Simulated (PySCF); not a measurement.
Ranking problems on computed properties.

Species are written as SMILES; each is one conformer at its optimised geometry, gas phase, non-relativistic unless stated. Electronic properties by PySCF.

Dipoles, sizes and rotational constants follow the conformer. The torsions of the flexible species, by atom-mapped SMILES:
- `[CH2:1]=[C:2]([SiH2:3][F:4])[S:5][CH3:6]`: C1–C2–Si3–F4 1°, C1–C2–S5–C6 0°
- `[CH:1]#[C:2]/[C:3](=[CH:4]/[C:5]#[N:6])[C:7](=[CH2:8])[CH2:9][SiH3:10]`: C2–C3–C7–C8 13°, C3–C7–C9–Si10 75°
- `[CH3:1]/[CH:2]=[C:3](\[C:4]#[N:5])[O:6][SiH2:7][C:8]([CH3:9])=[O:10]`: C2–C3–O6–Si7 -7°, C3–O6–Si7–C8 -179°, O6–Si7–C8–C9 -5°
- `[H]/[N:6]=[CH:5]\[C:4](=[CH:3]\[C:2]#[CH:1])[O:7][SiH2:8][O:9][CH3:10]`: C3–C4–C5–N6 180°, C3–C4–O7–Si8 5°, C4–O7–Si8–O9 177°, O7–Si8–O9–C10 180°
- `[CH3:1][O:2][CH2:3]/[CH:4]=[CH:5]/[Si@@H:6]([C:7]#[N:8])[CH:9]=[O:10]`: C1–O2–C3–C4 68°, O2–C3–C4–C5 -140°, C4–C5–Si6–C7 -1°, C5–Si6–C9–O10 105°
- `[CH:1]#[C:2][SiH2:3][Si@@H:4]([Cl:5])[N:6]([SiH3:7])[SiH3:8]`: C2–Si3–Si4–Cl5 -87°, Si3–Si4–N6–Si7 74°
- `[CH3:1][C:2]#[C:3][SiH2:4][c:5]1[cH:6][cH:7][cH:8][n:9][cH:10]1`: C3–Si4–C5–C6 2°
- `[CH:1]#[C:2][c:3]1[cH:4][cH:5][c:6]([NH:7][SiH3:8])[cH:9][cH:10]1`: C5–C6–N7–Si8 179°
- `[CH:1]#[C:2][SiH2:3]/[C:4](=[CH:5]\[C:6]#[N:7])[C:8](=[CH2:9])[CH3:10]`: C2–Si3–C4–C5 -97°, Si3–C4–C8–C9 136°
- `[N:1]#[C:2][C:3]1(/[CH:4]=[CH:5]/[SiH3:6])[CH:7]=[CH:8][CH:9]=[CH:10]1`: C2–C3–C4–C5 129°
- `[H]/[N:10]=[CH:9]/[C:7]([O:6][Si@H:3]([C:2]#[CH:1])[O:4][CH3:5])=[CH2:8]`: C2–Si3–O4–C5 58°, C2–Si3–O6–C7 -62°, Si3–O6–C7–C8 -176°, O6–C7–C9–N10 -178°

The conformers of `C=NC1=CCOC(=O)[SiH2]C1` aren't listed.

(1) Rank by HOMO–LUMO gap, lowest first (PBE0/pcSseg-1 at GFN2-xTB geometries).
A. `CC#C[SiH2]c1cccnc1`
B. `CO[SiH2]OC(/C=N\[H])=C\C#C`
C. `C#C[SiH2][Si@@H](Cl)N([SiH3])[SiH3]`
D. `C=NC1=CCOC(=O)[SiH2]C1`
E. `C#C/C(=C/C#N)C(=C)C[SiH3]`
F. `C(=C\[Si@@H](C#N)C=O)/COC`
G. `C/C=C(\C#N)O[SiH2]C(C)=O`
H. `C=C([SiH2]F)SC`

(2) Give the two extremes of that set in kcal/mol.

(3) Rank by smallest rotational constant, highest first (GFN2-xTB).
A. `C=C([SiH2]F)SC`
B. `N#C/C=C(/C#C)C(C[SiH3])=C`
C. `CC#C[SiH2]c1cccnc1`
D. `COC/C=C/[Si@@H](C#N)C=O`

(4) Rank by dipole moment, lowest first (PBE0/pcSseg-1 at GFN2-xTB geometries).
A. `C/C=C(/O[SiH2]C(=O)C)C#N`
B. `C(#C[SiH2]c1cccnc1)C`
C. `C=C([SiH2]F)SC`
D. `C=C(/C([SiH2]C#C)=C/C#N)C`
E. `N(c1ccc(C#C)cc1)[SiH3]`

(5) Give the two extremes of that set in atomic units.

(6) Rank by HOMO energy, lowest first (PBE0/pcSseg-1 at GFN2-xTB geometries).
A. `C=NC1=CCOC(=O)[SiH2]C1`
B. `N#CC1(/C=C/[SiH3])C=CC=C1`
C. `[H]/N=C/C(=C)O[Si@H](C#C)OC`
D. `[H]/N=C\C(=C\C#C)O[SiH2]OC`
E. `C#C/C(=C/C#N)C(=C)C[SiH3]`

(7) Give the two extremes of that set in hartree.

Answers

(1) E (4.65 eV), B (5.06 eV), F (5.27 eV), D (5.53 eV), G (5.69 eV), H (6.15 eV), A (6.44 eV), C (6.57 eV).

(2) `C#C/C(=C/C#N)C(=C)C[SiH3]`: 107 kcal/mol; `C#C[SiH2][Si@@H](Cl)N([SiH3])[SiH3]`: 151 kcal/mol.

(3) A (1.005 GHz), B (0.660 GHz), C (0.471 GHz), D (0.421 GHz).

(4) C (2.19 D), E (2.36 D), A (3.15 D), B (3.59 D), D (4.38 D).

(5) `C=C([SiH2]F)SC`: 0.86 au; `C#C[SiH2]/C(=C\C#N)C(=C)C`: 1.72 au.

(6) E (-7.23 eV), B (-7.11 eV), A (-6.99 eV), D (-6.88 eV), C (-6.75 eV).

(7) `C#C/C(=C/C#N)C(=C)C[SiH3]`: -0.266 Eh; `[H]/N=C/C(=C)O[Si@H](C#C)OC`: -0.248 Eh.

Run times: 12 timed runs behind this (PBE0/pcSseg-1 NMR shielding; inputs of 13 to 19 atoms) needed 17 s to 2.3 min of wall time each (median 82 s), on one thread of various Arm Neoverse and Intel Xeon processors. The hosts were shared, so the times are rough.
